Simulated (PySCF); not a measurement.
One formula, C3H10SSi2, several structures.

PySCF, PBE0/def2-SVPD, density fitting, gas phase; each molecule at its own PBE0-D3(BJ)/def2-SVP geometry, one conformer. Singlet excitations by full TDDFT with frozen cores, triplets by Tamm–Dancoff TDDFT and ionisation energies by ΔSCF, from the lowest of the holes tried. 

Torsions of the conformers computed, which needn't be the lowest (atom-mapped SMILES):
- `[CH2:1]=[C:2]([CH3:3])[SiH2:4][S:5][SiH3:6]`: C1–C2–Si4–S5 122°, C2–Si4–S5–Si6 158°
- `[CH3:1][S:2][SiH2:3]/[CH:4]=[CH:5]\[SiH3:6]`: C1–S2–Si3–C4 -61°, S2–Si3–C4–C5 107°
- `[CH2:1]=[CH:2][CH2:3][SiH2:4][S:5][SiH3:6]`: C1–C2–C3–Si4 -101°, C2–C3–Si4–S5 -174°, C3–Si4–S5–Si6 -177°
- `[SiH3:1][S:2][SiH2:3][CH:4]1[CH2:5][CH2:6]1`: Si1–S2–Si3–C4 -176°, S2–Si3–C4–C5 145°
- `[CH2:1]=[CH:2][SiH2:3][S:4][SiH2:5][CH3:6]`: C1–C2–Si3–S4 -117°, C2–Si3–S4–Si5 -170°, Si3–S4–Si5–C6 -174°
- `[CH3:1][S:2][SiH2:3]/[CH:4]=[CH:5]/[SiH3:6]`: C1–S2–Si3–C4 60°, S2–Si3–C4–C5 -110°

Reference: `C=C(C)[SiH2]S[SiH3]`, with HOMO energy -7.35 eV, LUMO energy -0.71 eV, lowest singlet excitation 5.52 eV, lowest triplet excitation 4.09 eV, mean polarisability 115.7 au, dipole moment 1.15 D and vertical ionisation energy 9.23 eV.

Changes against it:

| molecule | Δ electronic energy (kcal/mol) | Δ HOMO energy (eV) | Δ LUMO energy (eV) | Δ lowest singlet excitation (eV) | Δ lowest triplet excitation (eV) | Δ mean polarisability (au) | Δ dipole moment (D) | Δ vertical ionisation energy (eV) |
| --- | --- | --- | --- | --- | --- | --- | --- | --- |
| [SiH3]S[SiH2]C1CC1 | +3.0 | +0.04 | +0.53 | +0.32 | +1.40 | -3.7 | +0.14 | -0.02 |
| C=C[SiH2]S[SiH2]C | -6.9 | +0.15 | -0.09 | -0.18 | +0.06 | +0.6 | -0.87 | -0.18 |
| CS[SiH2]/C=C/[SiH3] | +21.4 | +0.44 | -0.54 | -0.94 | -0.14 | +2.0 | +0.35 | -0.41 |

Rows whose labels were lost:

| row | Δ electronic energy (kcal/mol) | Δ HOMO energy (eV) | Δ LUMO energy (eV) | Δ lowest singlet excitation (eV) | Δ lowest triplet excitation (eV) | Δ mean polarisability (au) | Δ dipole moment (D) | Δ vertical ionisation energy (eV) |
| --- | --- | --- | --- | --- | --- | --- | --- | --- |
| P | +23.8 | +0.45 | -0.71 | -1.11 | -0.30 | -1.5 | +0.39 | -0.42 |
| Q | +0.4 | +0.01 | +0.35 | +0.35 | +0.04 | +1.8 | -0.35 | -0.26 |

Question: Which row belongs to which of `CS[SiH2]/C=C\[SiH3]` and `C=CC[SiH2]S[SiH3]`?

Answer: P = `CS[SiH2]/C=C\[SiH3]` and Q = `C=CC[SiH2]S[SiH3]`. P and Q are told apart most clearly by the electronic energy (+23.8 against +0.4 kcal/mol).

Question: Which row has the smallest HOMO–LUMO gap and which the largest, and does the HOMO or the LUMO shift more there?

Answer: Smallest, counted from the reference: P, -1.16 eV (HOMO +0.45, LUMO -0.71), the larger shift being that of the LUMO. Largest: `[SiH3]S[SiH2]C1CC1`, +0.49 eV (HOMO +0.04, LUMO +0.53), the larger shift being that of the LUMO.

Timing: 6 timed runs behind this (TDDFT PBE0/def2-SVPD; inputs of 16 atoms) needed 1.9 to 2.7 min of wall time each (median 2.3 min), on one thread (processor not recorded).
